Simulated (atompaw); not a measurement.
# Scattering properties, PAW (atompaw) potential for zinc

```json
{
 "Element": "Zn (Z = 30)",
 "Generator": "atompaw 4.2.0.5",
 "Type": "PAW",
 "Functional": "PBE",
 "Relativity": "scalar-relativistic",
 "Frozen core": "[Ar] 3d10",
 "Valence charge": "2",
 "Reference configuration": "4s1 4p1",
 "Partial waves": "4s (bound): rc 2.25 bohr; 4s channel at -0.15 Ry: rc 2.25 bohr; 4p (bound): rc 3.00 bohr; 4p channel at 3 Ry: rc 3.00 bohr; 4d channel at 0.35 Ry: rc 2.65 bohr",
 "Local potential": "troulliermartins scheme with l = 3 at 0.5 Ry, radius 2.45 bohr",
 "Core correction": "smooth core density matched at 1.70 bohr",
 "Augmentation charge": "besselshape compensation charge, radius 2.55 bohr; PAW radius 3.00 bohr; waves and projectors: custom polynom2 7 10 vanderbiltortho"
}
```

The phase is arctan(r·u′/u) with u = r·R(r), unwrapped; energies in Ry, scanned from -3 to 5 Ry. A pole is an energy at which the radial function vanishes at the test radius. The pseudo phase is shifted by a multiple of π to meet the all-electron one at the reference energy, and phase errors are pseudo minus all-electron; the curves can meet again beyond the range given. Levels narrower than the energy grid can be missing from the lists of poles.

Q: For each channel, where are the poles, and over which energies does the pseudopotential scatter like the atom?

A:

| channel | radius (bohr) | reference energy (Ry) | poles, all-electron | poles, pseudo | unbroken range about the reference energy with phases within 0.05 rad | phase error 1 Ry above the reference energy (rad) |
| --- | --- | --- | --- | --- | --- | --- |
| s | 3.02 | -0.54 | 0.14 | 0.14 | the whole range | -0.000 |
| p | 3.02 | -0.15 | 1.01 | 1.00 | the whole range | -0.003 |
| d | 3.02 | 0.35 | -0.88, 2.62 | 1.59 | -0.6 to 0.6 | -0.298 |

Phases in the s channel:

| E (Ry) | all-electron | pseudo |
| --- | --- | --- |
| -3.00 | 1.351 | 1.351 |
| -2.52 | 1.322 | 1.322 |
| -2.04 | 1.275 | 1.275 |
| -1.56 | 1.186 | 1.186 |
| -1.08 | 0.919 | 0.919 |
| -0.60 | -0.680 | -0.680 |
| -0.12 | -1.460 | -1.460 |
| 0.36 | -1.633 | -1.633 |
| 0.84 | -1.737 | -1.737 |
| 1.32 | -1.854 | -1.854 |
| 1.80 | -2.072 | -2.074 |
| 2.28 | -2.788 | -2.804 |
| 2.76 | -4.018 | -4.033 |
| 3.24 | -4.403 | -4.411 |
| 3.72 | -4.542 | -4.549 |
| 4.20 | -4.614 | -4.622 |
| 4.68 | -4.662 | -4.672 |

Time and hardware: the atompaw run behind this took 7 s of wall time on one thread (processor not recorded).
